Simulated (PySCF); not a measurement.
A GIAO shielding run with PySCF 2.14.0 with density-fitted response routines (density fitting, non-relativistic, gas phase) on `CC[Si@H]([SiH3])OC(=O)OC`, C4H12O3Si2:

```
$ OMP_NUM_THREADS=1 python probes_run.py task.json out

{"job": {"kind": "nmr", "xc": "PBE0", "basis": "pcSseg-1"}, "charge": 0, "multiplicity": 1}
C     -3.387998    -1.007471     0.036426
C     -1.943656    -1.260763    -0.373184
Si    -0.740664    -0.172549     0.619418
Si    -0.749219     2.107161     0.239584
O      0.741511    -0.810485     0.109458
C      1.825266    -0.095259     0.144355
O      1.876028     1.070963     0.443117
O      2.884321    -0.824421    -0.199870
C      4.133624    -0.146347    -0.222008
H     -3.527720    -1.224968     1.092094
H     -3.655482     0.033180    -0.129004
H     -4.072676    -1.631735    -0.534409
H     -1.840772    -1.067765    -1.443486
H     -1.709973    -2.317124    -0.226600
H     -0.765121    -0.610009     2.027391
H     -0.144027     2.887217     1.315562
H     -2.148473     2.566210     0.136422
H     -0.127730     2.480578    -1.034151
H      4.261663     0.447967     0.684190
H      4.892981    -0.921591    -0.286825
H      4.189195     0.514153    -1.089545
```

Hardware: 1 thread of an Intel Xeon Platinum 8488C, shared host. The job also computes population analyses, field gradients.

Q: How large is the calculation?

A: 88 electrons, 227 basis functions and 1225 auxiliary functions.

Q: How long does it take, and how much memory does it need?

A: 66 s of wall time, with 14 SCF cycles and 5 response iterations; peak memory 1.1 GiB. Times on a shared host scatter by some tens of per cent.
